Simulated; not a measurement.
Db, 105 electrons, occupied as [Rn] 5f14 6d3 7s2. Calculated with a radial shooting solver on a logarithmic mesh with Libxc functionals: scalar-relativistic Kohn-Sham, BLYP, spin-polarised, spherical densities, point nucleus; open shells are filled with parallel spins first (spin-orbit coupling, left out, can overturn this in heavy ions).

Normalised radial functions P(r) = r R(r), r in bohr:

r            5f up    7s up
0.0006567   0.0000   0.0288
0.001053    0.0000   0.0367
0.001702    0.0000   0.0452
0.002728    0.0000   0.0518
0.004409    0.0000   0.0519
0.007068    0.0001   0.0382
0.01142     0.0006   0.0027
0.01831     0.0029  -0.0485
0.02959     0.0141  -0.0762
0.04744     0.0582  -0.0145
0.07667     0.1973   0.0986
0.1229      0.4656   0.0264
0.1986      0.6248  -0.1457
0.3185      0.1153   0.0890
0.5147     -0.8701   0.1175
0.8318     -1.1112  -0.3034
1.333      -0.6126   0.0127
2.155      -0.1777   0.5966
3.455      -0.0264   0.5502
5.583      -0.0014   0.1884
8.951      0.0000   0.0220

5f up: eigenvalue -23.000 eV, 1 radial node at r = 0.338 bohr, <r> = 0.903 bohr, 90 % of the charge inside 1.41 bohr. 7s up: eigenvalue -6.659 eV, 6 radial nodes at r = 0.0117, 0.0503, 0.130, 0.282, 0.583, 1.32 bohr, <r> = 3.08 bohr, 90 % of the charge inside 4.54 bohr.

Run time: the run behind this took 0.58 s (wall time) on one thread (processor not recorded).
